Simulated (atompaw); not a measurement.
Scattering properties, PAW (atompaw) potential for Cf (Z = 98)

```json
{
  "Element": "Cf",
  "Generator": "atompaw 4.2.0.5",
  "Type": "PAW",
  "Functional": "LDA (PW92)",
  "Relativity": "scalar-relativistic",
  "Frozen core": "[Xe] 4f14 5d10",
  "Valence charge": "20",
  "Reference configuration": "5f10 6s2 6p6 6d0 7s2 7p0",
  "Partial waves": "6s (bound); 7s (bound); 6p (bound); 7p (bound, empty); 6d (bound, empty); 6d channel at 2.75 Ry; 5f (bound); 5f channel at 0.1 Ry",
  "Local potential": "ultrasoft scheme with l = 4 at -0.5 Ry, radius 2.10 bohr",
  "Core correction": "smooth core density matched at 1.45 bohr",
  "Augmentation charge": "sinc compensation charge, radius 1.95 bohr; PAW radius 2.60 bohr; waves and projectors: bloechl"
}
```

The phase is arctan(r·u′/u) with u = r·R(r), unwrapped; energies in Ry, scanned from -6 to 5 Ry. A pole is an energy at which the radial function vanishes at the test radius. The pseudo phase is shifted by a multiple of π to meet the all-electron one at the reference energy, and phase errors are pseudo minus all-electron; the curves can meet again beyond the range given. Levels narrower than the energy grid can be missing from the lists of poles.

| channel | radius (bohr) | reference energy (Ry) | poles, all-electron | poles, pseudo | unbroken range about the reference energy with phases within 0.05 rad | phase error 1 Ry above the reference energy (rad) |
| --- | --- | --- | --- | --- | --- | --- |
| s | 2.62 | -0.31 | -4.06, 3.75 | -4.06, 3.08 | below 3.1 | -0.016 |
| p | 2.62 | -0.07 | -1.38 | -1.38 | below 2.1 | -0.001 |
| d | 2.62 | -0.07 | 1.58 | 1.58 | below 4.9 | -0.000 |
| f | 2.62 | -0.31 | -0.19 | -0.19 | below 2.2 | +0.000 |

Phases in the f channel:

| E (Ry) | all-electron | pseudo |
| --- | --- | --- |
| -6.00 | 1.423 | 1.423 |
| -5.52 | 1.417 | 1.418 |
| -5.04 | 1.411 | 1.411 |
| -4.56 | 1.404 | 1.404 |
| -4.08 | 1.396 | 1.396 |
| -3.60 | 1.386 | 1.386 |
| -3.12 | 1.375 | 1.375 |
| -2.64 | 1.360 | 1.361 |
| -2.16 | 1.342 | 1.342 |
| -1.68 | 1.316 | 1.316 |
| -1.20 | 1.274 | 1.274 |
| -0.72 | 1.160 | 1.160 |
| -0.24 | -1.474 | -1.474 |
| 0.24 | -1.810 | -1.810 |
| 0.72 | -1.914 | -1.913 |
| 1.20 | -2.042 | -2.040 |
| 1.68 | -2.284 | -2.274 |
| 2.16 | -2.885 | -2.835 |
| 2.64 | -3.822 | -3.745 |
| 3.12 | -4.285 | -4.236 |
| 3.60 | -4.477 | -4.440 |
| 4.08 | -4.579 | -4.546 |
| 4.56 | -4.643 | -4.611 |

The atompaw run behind this took 22 s of wall time on one thread (processor not recorded).
